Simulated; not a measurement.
Problem. The mean radii <r> (bohr) of the occupied orbitals of an atom or ion are listed with their occupations. Method: scalar-relativistic Kohn-Sham, r2SCAN, spin-polarised, spherical densities, finite nucleus; meta-GGA in the generalised Kohn-Sham scheme; Fermi nuclear charge, rms radius of each element as measured or else 0.836 A^(1/3) + 0.57 fm; computed with a radial shooting solver on a logarithmic mesh with Libxc functionals.

| orbital | occ. | <r> |
|---|---|---|
| 1s | 2 | 0.01504 |
| 2s | 2 | 0.06322 |
| 2p | 6 | 0.05797 |
| 3s | 2 | 0.1628 |
| 3p | 6 | 0.1656 |
| 3d | 10 | 0.1503 |
| 4s | 2 | 0.3540 |
| 4p | 6 | 0.3768 |
| 4d | 10 | 0.3901 |
| 4f | 14 | 0.3867 |

Name the element and its charge. Open shells, if any, are filled with parallel spins first.

Solution. Z = 86, radon, charge +26: Rn26+ in [Kr] 4d10 4f14. The 1s radius gives Z: for a bare nucleus <r> = (2 gamma + 1)/(2Z) with gamma = sqrt(1 - (Z/c)^2), 0.01487 bohr for Z = 86, and screening makes it slightly larger (0.01504 here). The occupations add up to 60, and the charge is Z minus that.

The calculation behind this needed 0.2 s (wall time) on one thread (processor not recorded).
